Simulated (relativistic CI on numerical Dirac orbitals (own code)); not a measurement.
**Inner-shell lines of Md77+**

These numbers are calculated, not measured: Dirac-Coulomb-Breit CI, separate exchange-only KLI orbitals for each configuration, model QED, valence Slater integrals scaled by 0.9 (own radial code, finite nucleus).

Configuration list (outside the closed core 2s2 2p6 3s2 3p6): 1s²3d⁶, 1s3d⁶4p. Levels of other configurations are missing.

The table holds the strongest lines. The upper levels have an inner-shell vacancy. Auger decay, open to those above the ionisation limit, is not computed, and radiative decays to configurations outside the model are missing too. Absolute energies can be off by a few tenths of a per cent, and at this charge the scaling can make term splittings too narrow, so close lines can change order. LS names give the leading component, which can be well under half, for lower levels too. Brackets number the levels in order of energy.

```csv
E (eV),Upper,Lower,A (s⁻¹),gA (s⁻¹)
145248.8,1s3d⁶4p ³I°7 [48],1s²3d⁶ ³H6 [6],2.58e+15,3.87e+16
145261.9,1s3d⁶4p ³I°7 [113],1s²3d⁶ ¹I6 [21],2.59e+15,3.88e+16
145263.2,1s3d⁶4p ³H°6 [111],1s²3d⁶ ³H5 [19],2.30e+15,2.99e+16
145853.3,1s3d⁶4p ³F°4 [95],1s²3d⁶ ³F4 [1],5.61e+15,5.05e+16
145853.5,1s3d⁶4p ³D°3 [104],1s²3d⁶ ³P2 [2],5.83e+15,4.08e+16
145854.0,1s3d⁶4p ³G°5 [96],1s²3d⁶ ³F4 [1],5.43e+15,5.97e+16
145859.5,1s3d⁶4p ³G°5 [176],1s²3d⁶ ³H6 [6],2.71e+15,2.98e+16
145862.9,1s3d⁶4p ⁵D°4 [168],1s²3d⁶ ⁵D4 [4],3.33e+15,2.99e+16
145867.0,1s3d⁶4p ³G°5 [189],1s²3d⁶ ³G5 [7],3.18e+15,3.50e+16
145867.7,1s3d⁶4p ⁵F°5 [177],1s²3d⁶ ⁵D4 [4],4.64e+15,5.11e+16
145867.9,1s3d⁶4p ³G°4 [241],1s²3d⁶ ³F3 [13],4.12e+15,3.71e+16
145868.0,1s3d⁶4p ⁵F°4 [178],1s²3d⁶ ⁵D3 [5],3.39e+15,3.05e+16
145868.1,1s3d⁶4p ³H°6 [193],1s²3d⁶ ³G5 [7],4.18e+15,5.44e+16
145868.6,1s3d⁶4p ³G°3 [212],1s²3d⁶ ³D3 [10],4.20e+15,2.94e+16
145868.6,1s3d⁶4p ³G°3 [210],1s²3d⁶ ³F2 [9],4.72e+15,3.30e+16
145868.7,1s3d⁶4p ³I°7 [190],1s²3d⁶ ³H6 [6],4.94e+15,7.41e+16
145869.3,1s3d⁶4p ³H°5 [237],1s²3d⁶ ¹G4 [12],4.95e+15,5.45e+16
145869.9,1s3d⁶4p ³F°4 [213],1s²3d⁶ ³D3 [10],4.59e+15,4.13e+16
145872.3,1s3d⁶4p ³H°6 [195],1s²3d⁶ ³H6 [6],3.04e+15,3.96e+16
145872.4,1s3d⁶4p ³F°3 [248],1s²3d⁶ ³F3 [13],4.08e+15,2.86e+16
145873.3,1s3d⁶4p ³H°5 [288],1s²3d⁶ ¹I6 [21],3.31e+15,3.64e+16
145876.7,1s3d⁶4p ⁵D°3 [272],1s²3d⁶ ⁵D2 [16],5.07e+15,3.55e+16
145880.8,1s3d⁶4p ³G°5 [348],1s²3d⁶ ³F4 [27],5.42e+15,5.96e+16
145881.1,1s3d⁶4p ³H°6 [294],1s²3d⁶ ³H5 [19],3.41e+15,4.44e+16
145881.2,1s3d⁶4p ⁵F°4 [295],1s²3d⁶ ⁵D3 [20],3.43e+15,3.09e+16
145881.8,1s3d⁶4p ³F°3 [296],1s²3d⁶ ⁵D3 [20],4.32e+15,3.03e+16
145882.2,1s3d⁶4p ³G°5 [290],1s²3d⁶ ³H4 [18],4.34e+15,4.77e+16
145883.0,1s3d⁶4p ¹K°7 [305],1s²3d⁶ ¹I6 [21],5.02e+15,7.52e+16
145884.6,1s3d⁶4p ³F°4 [350],1s²3d⁶ ³F4 [27],4.60e+15,4.14e+16
145884.9,1s3d⁶4p ³H°5 [330],1s²3d⁶ ¹G4 [24],4.45e+15,4.89e+16
145885.0,1s3d⁶4p ¹F°3 [360],1s²3d⁶ ¹D2 [28],5.05e+15,3.53e+16
145886.9,1s3d⁶4p ¹I°6 [312],1s²3d⁶ ¹I6 [21],3.58e+15,4.65e+16
145891.1,1s3d⁶4p ³D°3 [383],1s²3d⁶ ¹D2 [32],4.12e+15,2.89e+16
145897.1,1s3d⁶4p ³G°4 [391],1s²3d⁶ ³F3 [33],4.71e+15,4.24e+16
145898.0,1s3d⁶4p ³G°5 [379],1s²3d⁶ ¹G4 [31],3.14e+15,3.45e+16
```

Run time: the run behind this took 0.55 s (wall time) on one thread (processor not recorded).
